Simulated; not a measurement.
## Reading a saddle point

A first-order saddle point of SnNH₇O, singlet, PBE0-D4/def2-TZVP, with one imaginary mode of 913i cm⁻¹:

```xyz
10
angstrom
Sn 0.9848 0.4159 -0.1364
O -0.0603 -1.3499 0.9244
H 1.1030 1.8382 -1.1448
H 1.9634 -0.7514 -0.8913
H 1.3665 1.0057 1.4221
H -0.9802 -0.7248 0.2719
N -1.1492 0.1450 -0.5474
H -0.0989 -1.3511 1.8824
H -1.7419 0.9253 -0.2961
H -1.3873 -0.1529 -1.4849
```

Computed with an electronic-structure code (basis: def2-TZVPP and def2-QZVPP); correlated methods freeze the cores. Filled d shells of the heavier atoms are correlated. Core potentials replace the inner electrons of the atoms past krypton. The def2 sets are not built for correlating such inner shells, so the correlated values are less sure here. Extrapolation: Hartree–Fock as exp(−7.88 √X), correlation as X^−2.97.

Question: Which contacts change along the imaginary mode, and what lies on either side? (A judgement: the text doesn't fix the answer.)

Answer: By the calculation: The step is SnH₄O ([OH][SnH3]) + NH₃ → SnNH₅ ([NH2][SnH3]) + H₂O, with the molecules in contact on both sides. Shortening one way: Sn1–N7, O2–H6; lengthening the same way: Sn1–O2, H6–N7.
| pair | one side (Å) | saddle (Å) | other side (Å) |
| --- | --- | --- | --- |
| Sn1–N7 | 2.74 | 2.19 | 2.06 |
| O2–H6 | 2.17 | 1.29 | 0.98 |
| Sn1–O2 | 1.99 | 2.31 | 3.38 |
| H6–N7 | 1.01 | 1.21 | 1.90 |

Question: Which side is lower, and how far does the saddle lie above each? (An estimate is asked for; the value comes from the calculation.)

Answer: The calculation gives: The side with Sn1–O2, H6–N7 short is lower by 5.94 kcal/mol; the saddle lies 22.52 kcal/mol above it and 16.59 kcal/mol above the other (CCSD(T) at an estimated basis limit (MP2 extrapolated from triple and quadruple zeta, plus CCSD(T) − MP2 in triple zeta); electronic energies).

The T1 diagnostic stays at or below 0.013.

Labels in which every atom is bracketed show which atoms are joined, not bond orders.

For scale, one of the runs: CCSD(T)/def2-TZVPP, 210 basis functions, launched by `dft run in.yaml --threads 4 --pin off --events-out ev --progress --plain --max-ram 9574MiB`. Time: 70 s of wall clock on 4 CPU threads of an Arm Neoverse V2; the host was shared. Peak host memory: 3.3 GiB.
